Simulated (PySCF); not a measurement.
All values below come from PySCF with PBE-D3(BJ)/def2-TZVP // PBE0-D3(BJ)/def2-SVP. Gas-phase values, no solvent. One relaxed conformer stands for a flexible species; it need not be the lowest. Excitations are Tamm–Dancoff values on a coarser integration grid. The basis has no diffuse functions, so Rydberg states are missing or too high.

Reference species (SMILES): `C1[C@H]2CC[C@](C1)(C=C)C2` (C–C–C–C torsion 119°) (neutral, multiplicity 1).

```json
{
 "T1 excitation (TDA)": "4.46 eV",
 "LUMO": "-0.63 eV",
 "HOMO–LUMO gap": "5.45 eV",
 "HOMO": "-6.08 eV"
}
```

Changed species: `C=C[C@H]1[C@H]2CC[C@@H]1CC2` (C–C–C–C torsion 126°).

Problem. What does the change do to the T1 excitation (TDA), LUMO, HOMO–LUMO gap and HOMO?

Solution. the T1 excitation (TDA) falls by 0.10 eV, to 4.36 eV; the LUMO decreases by 0.08 eV, to -0.71 eV; the HOMO–LUMO gap falls by 0.15 eV, to 5.30 eV; the HOMO rises by 0.07 eV, to -6.01 eV.
